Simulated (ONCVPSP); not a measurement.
# Pseudopotential generation for U (Z = 92): ONCV, PBE, fully relativistic.

The input file (ONCVPSP 4.0.1):

```
# ATOM AND REFERENCE CONFIGURATION
# atsym  z   nc   nv     iexc    psfile
  U 92.00   13    6        4      upf
#
#   n    l    f
    1    0    2.00
    2    0    2.00
    2    1    6.00
    3    0    2.00
    3    1    6.00
    3    2   10.00
    4    0    2.00
    4    1    6.00
    4    2   10.00
    4    3   14.00
    5    0    2.00
    5    1    6.00
    5    2   10.00
    5    3    3.00
    6    0    2.00
    6    1    6.00
    6    2    1.00
    7    0    1.00
    7    1    1.00
#
# PSEUDOPOTENTIAL AND OPTIMIZATION
# lmax
    3
#
#   l,   rc,      ep,       ncon, nbas, qcut
    0    2.55    0.00    3    7    4.60
    1    2.75    0.00    3    6    4.10
    2    2.95    0.00    4    8    2.90
    3    2.05    0.00    4    9    6.70
#
# LOCAL POTENTIAL
# lloc, lpopt,  rc(5),   dvloc0
    3    5    2.05    0.00
#
# VANDERBILT-KLEINMAN-BYLANDER PROJECTORs
# l, nproj, debl
    0    2    3.20
    1    2    3.10
    2    3    0.50
    3    0    1.40
#
# MODEL CORE CHARGE
# icmod, fcfact, rcfact
    0    0.00    0.00
#
# LOG DERIVATIVE ANALYSIS
# epsh1, epsh2, depsh
   -3.00    5.00    0.02
#
# OUTPUT GRID
# rlmax, drl
    6.00    0.01
#
# TEST CONFIGURATIONS
# ncnf
    4
# nvcnf
#   n    l    f
    6
    5    3    3.00
    6    0    2.00
    6    1    6.00
    6    2    1.00
    7    0    2.00
    7    1    0.00
#
    6
    5    3    3.00
    6    0    2.00
    6    1    6.00
    6    2    1.00
    7    0    1.00
    7    1    0.00
#
    6
    5    3    3.00
    6    0    2.00
    6    1    6.00
    6    2    1.00
    7    0    0.00
    7    1    0.00
#
    6
    5    3    3.00
    6    0    2.00
    6    1    6.00
    6    2    1.00
    7    0    1.50
    7    1    0.00
#
```

Command:

```bash
oncvpspr.x < U.dat > U.out
```

The program printed (shortened: citation, most of the input echo, consistency checks and plot data are left out):

```
ONCVPSP  (Optimized Norm-Conservinng Vanderbilt PSeudopotential)
relativistic version 4.0.1

#   n    l    f        energy (Ha)
    1    0    2.00    -4.2569172D+03
    2    0    2.00    -7.9501342D+02
    2    1    6.00    -6.2563554D+02    -7.6637987D+02
    3    0    2.00    -2.0070374D+02
    3    1    6.00    -1.5530880D+02    -1.8773954D+02
    3    2   10.00    -1.2830054D+02    -1.3487567D+02
    4    0    2.00    -5.1171237D+01
    4    1    6.00    -3.6885325D+01    -4.5339515D+01
    4    2   10.00    -2.6072439D+01    -2.7626172D+01
    4    3   14.00    -1.3502883D+01    -1.3907585D+01
    5    0    2.00    -1.1397317D+01
    5    1    6.00    -7.1411080D+00    -9.1386119D+00
    5    2   10.00    -3.5485059D+00    -3.8445186D+00
    5    3    3.00    -1.5380291D-01    -1.8446919D-01
    6    0    2.00    -1.7992358D+00
    6    1    6.00    -8.2218046D-01    -1.1485900D+00
    6    2    1.00    -1.1599484D-01    -1.3566875D-01
    7    0    1.00    -1.8602441D-01
    7    1    1.00    -5.9904732D-02    -8.3376276D-02

Reference configufation results
  iterations    24
  all-electron total energy (Ha)   -2.80827574D+04

Begin loop to  construct optimized pseudo wave functions
and semi-local pseudopoentials for all angular momenta

Calculating optimized projector #   1

 for l=   0

    Fraction of norm inside rc  0.975472
    Optimizing pswf for qcut=   4.60 a_B^-1,  ecut=  10.58 Ha
    Residual kinetic energy error=  2.92D-06 Ha

    Energy error per electron        Cutoff
         Ha          eV             Ha
         0.01000     0.27211        3.03
         0.00100     0.02721        6.76
         0.00010     0.00272        8.41
         0.00001     0.00027        9.71

Calculating optimized projector #   2

 for l=   0

    Fraction of norm inside rc  0.112448
    Optimizing pswf for qcut=   4.60 a_B^-1,  ecut=  10.58 Ha
    Residual kinetic energy error=  6.39D-06 Ha

    Energy error per electron        Cutoff
         Ha          eV             Ha
         0.01000     0.27211        2.48
         0.00100     0.02721        6.77
         0.00010     0.00272        8.67
         0.00001     0.00027       10.44

Calculating optimized projector #   1

 for l=   1

    Fraction of norm inside rc  0.905938
    Optimizing pswf for qcut=   4.10 a_B^-1,  ecut=   8.42 Ha
    Residual kinetic energy error=  5.09D-06 Ha

    Energy error per electron        Cutoff
         Ha          eV             Ha
         0.01000     0.27211        3.28
         0.00100     0.02721        4.32
         0.00010     0.00272        5.28
         0.00001     0.00027        7.00

Calculating optimized projector #   2

 for l=   1

    Fraction of norm inside rc  0.035805
    Optimizing pswf for qcut=   4.10 a_B^-1,  ecut=   8.42 Ha
    Residual kinetic energy error=  4.12D-06 Ha

    Energy error per electron        Cutoff
         Ha          eV             Ha
         0.01000     0.27211        2.25
         0.00100     0.02721        3.40
         0.00010     0.00272        4.41
         0.00001     0.00027        7.35

Calculating optimized projector #   1

 for l=   1

    Fraction of norm inside rc  0.961662
    Optimizing pswf for qcut=   4.10 a_B^-1,  ecut=   8.42 Ha
    Residual kinetic energy error=  2.21D-06 Ha

    Energy error per electron        Cutoff
         Ha          eV             Ha
         0.01000     0.27211        4.57
         0.00100     0.02721        5.89
         0.00010     0.00272        6.87
         0.00001     0.00027        7.83

Calculating optimized projector #   2

 for l=   1

    Fraction of norm inside rc  0.057245
    Optimizing pswf for qcut=   4.10 a_B^-1,  ecut=   8.42 Ha
    Residual kinetic energy error=  1.90D-06 Ha

    Energy error per electron        Cutoff
         Ha          eV             Ha
         0.01000     0.27211        3.24
         0.00100     0.02721        4.75
         0.00010     0.00272        5.96
         0.00001     0.00027        7.12

   Wellstate for l =  2  n =  7 kap= -3
     eigenvalue =   0.3840
     asymptotic potential =   0.8840
     half-point radius =  6.0130

   Wellstate for l =  2  n =  8 kap= -3
     eigenvalue =   0.8840
     asymptotic potential =   1.3840
     half-point radius =  6.6832

Calculating optimized projector #   1

 for l=   2

    Fraction of norm inside rc  0.497417
    Optimizing pswf for qcut=   2.90 a_B^-1,  ecut=   4.20 Ha
    Residual kinetic energy error=  1.28D-03 Ha

    Energy error per electron        Cutoff
         Ha          eV             Ha
         0.01000     0.27211        3.13
         0.00100     0.02721        4.33
         0.00010     0.00272       13.17
         0.00001     0.00027       25.16

Calculating optimized projector #   2

 for l=   2

    Fraction of norm inside rc  0.229573
    Optimizing pswf for qcut=   2.90 a_B^-1,  ecut=   4.20 Ha
    Residual kinetic energy error=  2.56D-03 Ha

    Energy error per electron        Cutoff
         Ha          eV             Ha
         0.01000     0.27211        3.41
         0.00100     0.02721        4.80
         0.00010     0.00272        8.94
         0.00001     0.00027       29.02

Calculating optimized projector #   3

 for l=   2

    Fraction of norm inside rc  0.135227
    Optimizing pswf for qcut=   2.90 a_B^-1,  ecut=   4.20 Ha
    Residual kinetic energy error=  4.39D-03 Ha

    Energy error per electron        Cutoff
         Ha          eV             Ha
         0.01000     0.27211        3.67
         0.00100     0.02721        5.07
         0.00010     0.00272        8.61
         0.00001     0.00027       21.42

   Wellstate for l =  2  n =  7 kap=  2
     eigenvalue =   0.3643

   Wellstate for l =  2  n =  8 kap=  2
     eigenvalue =   0.8677

Calculating optimized projector #   1

 for l=   2

    Fraction of norm inside rc  0.555592
    Optimizing pswf for qcut=   2.90 a_B^-1,  ecut=   4.20 Ha
    Residual kinetic energy error=  2.35D-03 Ha

    Energy error per electron        Cutoff
         Ha          eV             Ha
         0.01000     0.27211        3.37
         0.00100     0.02721        5.26
         0.00010     0.00272       21.39
         0.00001     0.00027       26.62

Calculating optimized projector #   2

 for l=   2

    Fraction of norm inside rc  0.218154
    Optimizing pswf for qcut=   2.90 a_B^-1,  ecut=   4.20 Ha
    Residual kinetic energy error=  3.91D-03 Ha

    Energy error per electron        Cutoff
         Ha          eV             Ha
         0.01000     0.27211        3.59
         0.00100     0.02721        5.19
         0.00010     0.00272       10.06
         0.00001     0.00027       31.99

Calculating optimized projector #   3

 for l=   2

    Fraction of norm inside rc  0.134761
    Optimizing pswf for qcut=   2.90 a_B^-1,  ecut=   4.20 Ha
    Residual kinetic energy error=  6.69D-03 Ha

    Energy error per electron        Cutoff
         Ha          eV             Ha
         0.01000     0.27211        3.90
         0.00100     0.02721        5.32
         0.00010     0.00272        9.29
         0.00001     0.00027       22.89

Calculating optimized projector #   1

 for l=   3

    Fraction of norm inside rc  0.812669
    Optimizing pswf for qcut=   6.70 a_B^-1,  ecut=  22.46 Ha
    Residual kinetic energy error=  9.35D-04 Ha

    Energy error per electron        Cutoff
         Ha          eV             Ha
         0.01000     0.27211       18.94
         0.00100     0.02721       23.30
         0.00010     0.00272       75.05
         0.00001     0.00027       90.83

Calculating optimized projector #   1

 for l=   3

    Fraction of norm inside rc  0.832429
    Optimizing pswf for qcut=   6.70 a_B^-1,  ecut=  22.46 Ha
    Residual kinetic energy error=  1.04D-03 Ha

    Energy error per electron        Cutoff
         Ha          eV             Ha
         0.01000     0.27211       19.07
         0.00100     0.02721       23.59
         0.00010     0.00272       76.09
         0.00001     0.00027       95.62

Construct Vanderbilt / Kleinmman-Bylander projectors

B matrix Hermiticity error, ll=  0  kap= -1
   1   2    1.5958D-04

  Orthonormal projector coefficients -3.5310E+01  6.5293E+00

B matrix Hermiticity error, ll=  1  kap= -2
   1   2    3.6857D-05

  Orthonormal projector coefficients -1.5085E+01  6.0110E+00

B matrix Hermiticity error, ll=  1  kap=  1
   1   2    6.7440D-05

  Orthonormal projector coefficients  5.6464E+00 -4.8494E+00

B matrix Hermiticity error, ll=  2  kap= -3
   1   2    2.9627D-05
   1   3   -5.1868D-05
   2   3    2.5122D-05

  Orthonormal projector coefficients  2.1370E+01 -5.2727E+00  5.2075E+00

B matrix Hermiticity error, ll=  2  kap=  2
   1   2    3.1673D-05
   1   3   -5.5472D-05
   2   3    2.5145D-05

  Orthonormal projector coefficients -8.2269E+01  5.5410E+00 -2.0917E+00

 Orthonormal scalar projector coefficients, l =  1
 -1.1591E+01  5.8410E+00 -4.0077E-02  6.1470E-03

 Orthonormal spin-orbit projector coefficients, l =  1
 -7.1570E+00  5.8341E-01 -1.3003E-01  1.2287E-01

 Orthonormal scalar projector coefficients, l =  2
 -2.1127E+01  5.7531E+00 -3.5889E+00  2.3073E-01 -1.4227E-02  1.1319E-03

 Orthonormal spin-orbit projector coefficients, l =  2
  4.1099E+01 -1.1905E+00  1.1450E-01 -5.5142E-02  5.1355E-02  3.0269E-02

 Orthonormal scalar projector coefficients, l =  3

 Orthonormal spin-orbit projector coefficients, l =  3

Pseudoatom total energy  -51.563900

Diagnostic tests using Vanderbilt-Kleinman-Bylander pseudopotentials
  relativistic with J = L +/- 1/2 projectors

   l  kap   rcore       rmatch      e in        delta e    norm test   slope test

   0  -1   2.5501991   2.6276287  -1.7992358   0.0000051   1.0001802   1.0001719
   0  -1   2.5501991   2.6276287  -0.1860244   0.0000040   1.0000356   0.9999937

   1  -2   2.7564355   2.8401269  -0.8221805   0.0000067   1.0000735   1.0000837
   1   1   2.7564355   2.8401269  -1.1485900   0.0000005   0.9999136   0.9999092
   1  -2   2.7564355   2.8401269  -0.0599047   0.0000007   1.0000275   1.0000171
   1   1   2.7564355   2.8401269  -0.0833763   0.0000030   1.0000510   1.0000160

   2  -3   2.9615809   3.0515010  -0.1159948  -0.0000010   1.0000325   1.0000356
   2   2   2.9615809   3.0515010  -0.1356687   0.0000008   1.0000385   1.0000305
   2  -3   2.9615809   3.0515010   0.3840052  -0.0000032   1.0001239   1.0001239
   2   2   2.9615809   3.0515010   0.3676766  -0.0000007   1.0001255   1.0001255
   2  -3   2.9615809   3.0515010   0.8840052  -0.0000021   1.0001569   1.0001569
   2   2   2.9615809   3.0515010   0.8699826   0.0000040   1.0001573   1.0001573

   3  -4   2.0561121   2.1185401  -0.1538029  -0.0128920   1.0119340   0.9876983
   3   3   2.0561121   2.1185401  -0.1844692   0.0177743   0.9837819   1.0152941

Diagnostic tests using Vanderbilt-Kleinman-Bylander pseudopotentials
  relativistic with scalar and spin-orbit non-local projectors

   l  kap   rcore       rmatch      e in        delta e    norm test   slope test

   0  -1   2.5501991   2.6276287  -1.7992358   0.0000051   1.0001802   1.0001719
   0  -1   2.5501991   2.6276287  -0.1860244   0.0000040   1.0000356   0.9999937

   1  -2   2.7564355   2.8401269  -0.8221805  -0.0010176   1.0011488   1.0001407
   1   1   2.7564355   2.8401269  -1.1485900  -0.0012077   1.0007922   1.0000416
   1  -2   2.7564355   2.8401269  -0.0599047  -0.0000630   0.9975759   0.9999502
   1   1   2.7564355   2.8401269  -0.0833763  -0.0000524   0.9991376   1.0002998

   2  -3   2.9615809   3.0515010  -0.1159948  -0.0030540   0.9991232   0.9576042
   2   2   2.9615809   3.0515010  -0.1356687   0.0101495   1.0006067   1.1178013
   2  -3   2.9615809   3.0515010   0.3840052  -0.0085802   1.0017762   1.0017762
   2   2   2.9615809   3.0515010   0.3676766   0.0233655   1.0001912   1.0001912
   2  -3   2.9615809   3.0515010   0.8840052  -0.0076923   0.9970460   0.9970460
   2   2   2.9615809   3.0515010   0.8699826   0.0163056   1.0116979   1.0116979

   3  -4   2.0561121   2.1185401  -0.1538029  -0.0128920   1.0119340   0.9876983
   3   3   2.0561121   2.1185401  -0.1844692   0.0177743   0.9837819   1.0152941

Ghost test for J = L + 1/2

 Testing for bound ghosts
   n   l    E NL Schr. Eq   E Basis Diag.   E Cutoff

       0                      -32.348081     29.43  WARNING - GHOST(-)
   1   0       -1.799231       -1.798332     29.43
   2   0       -0.186020       -0.176852     29.43

       1                       -7.878097     20.68  WARNING - GHOST(-)
   2   1       -0.822174       -0.820477     20.68
   3   1       -0.059904       -0.025861     20.68

   3   2       -0.115996       -0.114334     50.49

 Testing for highly-localized positive-energy ghosts
       l    <radius>/rc     E Basis Diag.   E Cutoff

       2        0.609226        2.496513     50.49  WARNING - GHOST(+)

Ghost test for J = L - 1/2

 Testing for bound ghosts
   n   l    E NL Schr. Eq   E Basis Diag.   E Cutoff

       0                      -32.348081     29.43  WARNING - GHOST(-)
   1   0       -1.799231       -1.798332     29.43
   2   0       -0.186020       -0.176852     29.43

       1                       -1.716162     20.68  WARNING - GHOST(-)
   2   1       -1.148590       -1.146800     20.68
   3   1       -0.083373       -0.063537     20.68

       2                      -61.956232     50.49  WARNING - GHOST(-)
   3   2       -0.135668       -0.134515     50.49

 Testing for highly-localized positive-energy ghosts
       l    <radius>/rc     E Basis Diag.   E Cutoff

       2        0.777619        3.337390     50.49  WARNING - GHOST(+)

Test configuration 0

   n   l kap    f        eae           eps        diff
   1   0  -1  2.0000-4256.91724166
   2   0  -1  2.0000 -795.01341968
   2   1  -2  4.0000 -625.63554282
   2   1   1  2.0000 -766.37987085
   3   0  -1  2.0000 -200.70374236
   3   1  -2  4.0000 -155.30879867
   3   1   1  2.0000 -187.73954443
   3   2  -3  6.0000 -128.30054278
   3   2   2  4.0000 -134.87566923
   4   0  -1  2.0000  -51.17123695
   4   1  -2  4.0000  -36.88532466
   4   1   1  2.0000  -45.33951498
   4   2  -3  6.0000  -26.07243919
   4   2   2  4.0000  -27.62617183
   4   3  -4  8.0000  -13.50288300
   4   3   3  6.0000  -13.90758473
   5   0  -1  2.0000  -11.39731652
   5   1  -2  4.0000   -7.14110803
   5   1   1  2.0000   -9.13861194
   5   2  -3  6.0000   -3.54850588
   5   2   2  4.0000   -3.84451862
   5   3  -4  1.7143   -0.15380291   -0.16669494   -1.29E-02
   5   3   3  1.2857   -0.18446919   -0.16669494    1.78E-02
   6   0  -1  2.0000   -1.79923576   -1.79923064    5.12E-06
   6   1  -2  4.0000   -0.82218046   -0.82217373    6.72E-06
   6   1   1  2.0000   -1.14858999   -1.14858952    4.71E-07
   6   2  -3  0.6000   -0.11599484   -0.11599587   -1.03E-06
   6   2   2  0.4000   -0.13566875   -0.13566796    7.84E-07
   7   0  -1  1.0000   -0.18602441   -0.18602040    4.01E-06
   7   1  -2  0.6667   -0.05990473   -0.05990407    6.57E-07
   7   1   1  0.3333   -0.08337628   -0.08337325    3.03E-06

    Total energies and differences
      AE_ref= -2.80827574E+04  AE_tst= -2.80827574E+04  dif=  0.00E+00
      PS_ref= -5.15639000E+01  PS_tst= -5.15639000E+01  dif= -7.11E-14
      PSP excitation error=  7.11E-14

Test configuration 1

psatom_r: WARNING lschvkbb convergence error n,l,kap,iter=   4   3  -4

ea(ii),et,emin,emax -1.054148E-01 -1.159563E-01 -1.159563E-01 -1.159563E-01

psatom_r: WARNING lschvkbb convergence error n,l,kap,iter=   4   3  -4

ea(ii),et,emin,emax -1.054148E-01 -9.487331E-02 -9.487331E-02 -9.487331E-02

psatom_r: WARNING lschvkbb convergence error n,l,kap,iter=   1   0  -1

ea(ii),et,emin,emax -1.748998E+00 -1.574098E+00 -1.574098E+00 -1.574098E+00

psatom_r: WARNING lschvkbb convergence error n,l,kap,iter=   2   1  -2

ea(ii),et,emin,emax -7.732093E-01 -6.958884E-01 -6.958884E-01 -6.958884E-01

psatom_r: WARNING lschvkbb convergence error n,l,kap,iter=   3   2  -3

ea(ii),et,emin,emax -7.890262E-02 -7.101236E-02 -7.101236E-02 -7.101236E-02

psatom_r: WARNING lschvkbb convergence error n,l,kap,iter=   2   0  -1

ea(ii),et,emin,emax -1.558744E-01 -1.402870E-01 -1.402870E-01 -1.402870E-01
run_config_r: WARNING for fully non-local PS atom,
 WARNING no output for configuration 2

Test configuration 2

   n   l kap    f        eae           eps        diff
   1   0  -1  2.0000-4257.09096574
   2   0  -1  2.0000 -795.18658758
   2   1  -2  4.0000 -625.80871975
   2   1   1  2.0000 -766.55314651
   3   0  -1  2.0000 -200.87666155
   3   1  -2  4.0000 -155.48171566
   3   1   1  2.0000 -187.91248251
   3   2  -3  6.0000 -128.47344901
   3   2   2  4.0000 -135.04858313
   4   0  -1  2.0000  -51.34413395
   4   1  -2  4.0000  -37.05821867
   4   1   1  2.0000  -45.51241412
   4   2  -3  6.0000  -26.24532313
   4   2   2  4.0000  -27.79905852
   4   3  -4  8.0000  -13.67574961
   4   3   3  6.0000  -14.08045196
   5   0  -1  2.0000  -11.57012488
   5   1  -2  4.0000   -7.31394128
   5   1   1  2.0000   -9.31142810
   5   2  -3  6.0000   -3.72133467
   5   2   2  4.0000   -4.01734821
   5   3  -4  1.7143   -0.32643195   -0.33963480   -1.32E-02
   5   3   3  1.2857   -0.35718924   -0.33963480    1.76E-02
   6   0  -1  2.0000   -1.97207940   -1.97260450   -5.25E-04
   6   1  -2  4.0000   -0.99545402   -0.99560676   -1.53E-04
   6   1   1  2.0000   -1.32164406   -1.32193155   -2.87E-04
   6   2  -3  0.6000   -0.28079574   -0.28076525    3.05E-05
   6   2   2  0.4000   -0.30233743   -0.30231637    2.11E-05
   7   0  -1  1.0000   -0.34145979   -0.34147882   -1.90E-05
   7   1  -2  0.0000   -0.18810990   -0.18810990    0.00E+00
   7   1   1  0.0000   -0.22225732   -0.22225732    0.00E+00

    Total energies and differences
      AE_ref= -2.80827574E+04  AE_tst= -2.80826254E+04  dif=  1.32E-01
      PS_ref= -5.15639000E+01  PS_tst= -5.14319256E+01  dif=  1.32E-01
      PSP excitation error= -2.76E-06

Test configuration 3

   n   l kap    f        eae           eps        diff
   1   0  -1  2.0000-4257.35054691
   2   0  -1  2.0000 -795.44446809
   2   1  -2  4.0000 -626.06656107
   2   1   1  2.0000 -766.81123899
   3   0  -1  2.0000 -201.13378957
   3   1  -2  4.0000 -155.73882625
   3   1   1  2.0000 -188.16965447
   3   2  -3  6.0000 -128.73055336
   3   2   2  4.0000 -135.30571026
   4   0  -1  2.0000  -51.60128980
   4   1  -2  4.0000  -37.31535702
   4   1   1  2.0000  -45.76956902
   4   2  -3  6.0000  -26.50242974
   4   2   2  4.0000  -28.05617408
   4   3  -4  8.0000  -13.93279060
   4   3   3  6.0000  -14.33749425
   5   0  -1  2.0000  -11.82697613
   5   1  -2  4.0000   -7.57078820
   5   1   1  2.0000   -9.56827714
   5   2  -3  6.0000   -3.97815745
   5   2   2  4.0000   -4.27416823
   5   3  -4  1.7143   -0.58096955   -0.59536405   -1.44E-02
   5   3   3  1.2857   -0.61216525   -0.59536405    1.68E-02
   6   0  -1  2.0000   -2.22931153   -2.23100153   -1.69E-03
   6   1  -2  4.0000   -1.24991088   -1.25013351   -2.23E-04
   6   1   1  2.0000   -1.57816785   -1.57903114   -8.63E-04
   6   2  -3  0.6000   -0.51033623   -0.51006133    2.75E-04
   6   2   2  0.4000   -0.53538866   -0.53512693    2.62E-04
   7   0  -1  0.0000   -0.54729430   -0.54729430    0.00E+00
   7   1  -2  0.0000   -0.36010924   -0.36010924    0.00E+00
   7   1   1  0.0000   -0.40744441   -0.40744441    0.00E+00

    Total energies and differences
      AE_ref= -2.80827574E+04  AE_tst= -2.80821827E+04  dif=  5.75E-01
      PS_ref= -5.15639000E+01  PS_tst= -5.09891180E+01  dif=  5.75E-01
      PSP excitation error= -5.30E-05

Test configuration 4

   n   l kap    f        eae           eps        diff
   1   0  -1  2.0000-4256.97421933
   2   0  -1  2.0000 -795.07051894
   2   1  -2  4.0000 -625.69266494
   2   1   1  2.0000 -766.43699177
   3   0  -1  2.0000 -200.76086664
   3   1  -2  4.0000 -155.36592571
   3   1   1  2.0000 -187.79667158
   3   2  -3  6.0000 -128.35766642
   3   2   2  4.0000 -134.93279278
   4   0  -1  2.0000  -51.22830690
   4   1  -2  4.0000  -36.94239394
   4   1   1  2.0000  -45.39658747
   4   2  -3  6.0000  -26.12951005
   4   2   2  4.0000  -27.68324338
   4   3  -4  8.0000  -13.55996136
   4   3   3  6.0000  -13.96466391
   5   0  -1  2.0000  -11.45436175
   5   1  -2  4.0000   -7.19815617
   5   1   1  2.0000   -9.19565966
   5   2  -3  6.0000   -3.60553068
   5   2   2  4.0000   -3.90155215
   5   3  -4  1.7143   -0.21114946   -0.22387708   -1.27E-02
   5   3   3  1.2857   -0.24174070   -0.22387708    1.79E-02
   6   0  -1  2.0000   -1.85580444   -1.85585266   -4.82E-05
   6   1  -2  4.0000   -0.87959525   -0.87973118   -1.36E-04
   6   1   1  2.0000   -1.20537557   -1.20543624   -6.07E-05
   6   2  -3  0.6000   -0.17584703   -0.17588901   -4.20E-05
   6   2   2  0.4000   -0.19563827   -0.19568721   -4.89E-05
   7   0  -1  1.5000   -0.24586553   -0.24585650    9.03E-06
   7   1  -2  0.0000   -0.10956713   -0.10956713    0.00E+00
   7   1   1  0.0000   -0.13727815   -0.13727815    0.00E+00

    Total energies and differences
      AE_ref= -2.80827574E+04  AE_tst= -2.80827720E+04  dif= -1.46E-02
      PS_ref= -5.15639000E+01  PS_tst= -5.15785481E+01  dif= -1.46E-02
      PSP excitation error= -4.36E-07
```

Note: ghosts flagged at negative energy: s at -880.2 eV, p3/2 at -214.4 eV, p1/2 at -46.7 eV, d3/2 at -1685.9 eV; GHOST(+) flagged for d5/2 at 67.9 eV, d3/2 at 90.8 eV. A true bound ghost makes a file unfit for plane-wave use. The potential misses its own reference levels by up to 0.5 eV.

The run took about 9.1 s on one core of a shared server CPU.
